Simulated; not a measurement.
`CCC#CCCC` + `CCCCSC` → `CCCCSCCCC` + `C#CCC`  (formal exchange of groups at a C–C bond)

Gas-phase electronic energies from the program, PBE0-D4/def2-TZVP geometries. CCSD(T)/CBS adds triple-zeta CCSD(T) − MP2 to the extrapolated MP2 energy (def2 sets, frozen cores). DFT in def2-TZVPP. One conformer a species, not always the lowest.

`CCC#CCCC`:

Cartesian coordinates in Å:
```
C 1.248 1.253 -2.403
C -0.265 1.049 -2.372
C -0.722 0.409 -1.148
C -1.076 -0.125 -0.129
C -1.481 -0.755 1.118
C -0.481 -0.538 2.256
C 0.883 -1.138 1.971
H 1.769 0.297 -2.326
H 1.551 1.735 -3.335
H 1.571 1.879 -1.570
H -0.574 0.443 -3.231
H -0.771 2.014 -2.484
H -2.462 -0.368 1.413
H -1.613 -1.831 0.951
H -0.900 -0.975 3.167
H -0.384 0.537 2.438
H 1.318 -0.705 1.067
H 0.813 -2.219 1.820
H 1.574 -0.961 2.798
```

`CCCCSC`:

```xyz
18

C     2.399   -1.001    0.148
C     0.889   -1.129    0.236
C     0.222    0.133    0.754
C    -1.294    0.046    0.831
S    -2.147   -0.148   -0.750
C    -1.870    1.475   -1.469
H     2.686   -0.192   -0.531
H     2.838   -0.780    1.125
H     2.859   -1.920   -0.221
H     0.475   -1.373   -0.747
H     0.627   -1.967    0.893
H     0.599    0.358    1.760
H     0.513    0.985    0.130
H    -1.594   -0.829    1.414
H    -1.709    0.923    1.336
H    -2.420    1.500   -2.410
H    -0.816    1.656   -1.681
H    -2.256    2.262   -0.818
```

`CCCCSCCCC`:

Z-matrix (Å, degrees):
```
C
C 1 1.521
H 1 1.094 2 110.9
H 1 1.092 2 111.2 3 119.7
H 1 1.092 2 112.0 3 -120.2
C 2 1.525 1 114.1 3 56.7
H 2 1.095 1 109.1 3 -64.7
H 2 1.096 1 109.7 3 179.6
C 6 1.518 2 113.4 1 66.8
H 6 1.094 2 109.9 1 -171.6
H 6 1.096 2 108.8 1 -55.5
S 9 1.805 6 114.9 2 176.8
H 9 1.092 6 111.7 2 -58.3
H 9 1.094 6 110.1 2 59.9
C 12 1.805 9 102.1 6 63.3
C 15 1.517 12 115.3 9 61.1
H 15 1.094 12 109.7 9 -64.8
H 15 1.094 12 103.8 9 -178.3
C 16 1.521 15 112.4 12 175.9
H 16 1.096 15 109.8 12 -62.7
H 16 1.095 15 109.1 12 53.5
C 19 1.519 16 112.7 15 179.2
H 19 1.096 16 109.3 15 57.0
H 19 1.096 16 109.2 15 -58.6
H 22 1.092 19 111.6 16 179.8
H 22 1.094 19 111.1 16 -60.0
H 22 1.093 19 111.1 16 59.6
```

`C#CCC`:

```xyz
10

C    -1.708   -0.251   -1.503
C    -0.947    0.154   -0.667
C    -0.011    0.621    0.342
C     1.088   -0.393    0.646
H    -2.386   -0.605   -2.242
H     0.433    1.563    0.003
H    -0.566    0.857    1.256
H     1.767   -0.002    1.406
H     0.662   -1.328    1.012
H     1.668   -0.617   -0.252
```

CCSD(T)/CBS gives +15.7 kJ/mol.

Another level gave +29.7 kJ/mol. Which?
A. r2SCAN/def2-TZVPP
B. RPA@PBE/def2-TZVPP
C. ωB97X-V/def2-TZVPP
D. BLYP/def2-TZVPP

D. BLYP 29.7, r2SCAN 25.1, RPA@PBE/def2-TZVPP 14.5, ωB97X-V 20.2 kJ/mol.

Largest T1 diagnostic among the species: 0.011.

The D4 term adds −4.7 kJ/mol with B3LYP and −3.0 kJ/mol with PBE0; it sums over pairs of atoms, weighted by their polarisabilities, and B3LYP, whose exchange is more repulsive, gets the larger term. Leaving LDA and LC-ωPBE aside and taking each functional with its dispersion term where it has one, the values, not all of them listed here, spread over 6.9 kJ/mol, from ωB97M-V to PBE-D4. LDA lies −3.8 kJ/mol from PBE without D4.

B3LYP here is the variant with VWN-RPA as its local correlation; programs differ in this.

CCSD(T)/CBS has its own doubt, a few kJ/mol and more with outer-core shells, so smaller differences from it don't rank the levels.

Wall times of runs on species here (10 to 27 atoms): LC-wPBE/def2-TZVPP single point (4 runs), 1.4 to 13 s each on 2 to 5 threads, plus one NVIDIA H100 GPU for 3 of the runs; PBE-D4/def2-TZVPP single point (4 runs), 1.5 to 31 s each on 2 to 5 threads, plus one NVIDIA H100 GPU for 3 of the runs; wB97X-V/def2-TZVPP single point (4 runs), 2.9 to 19 s each on 2 to 5 threads, plus one NVIDIA H100 GPU for 3 of the runs; B97M-V/def2-TZVPP single point (4 runs), 3.1 to 17 s each on 2 to 5 threads, plus one NVIDIA H100 GPU for 3 of the runs; PBE0-D4/def2-TZVP relaxation (4 runs), 8.5 s to 1.8 min each on 2 to 5 threads, plus one NVIDIA H100 GPU for 3 of the runs; PBE0-D4/def2-TZVP vibrational analysis, 62 s on 4 threads. They ran on AMD EPYC 7R13 or Arm Neoverse V1. The hosts and some GPUs were shared with other jobs. The program was a development build.
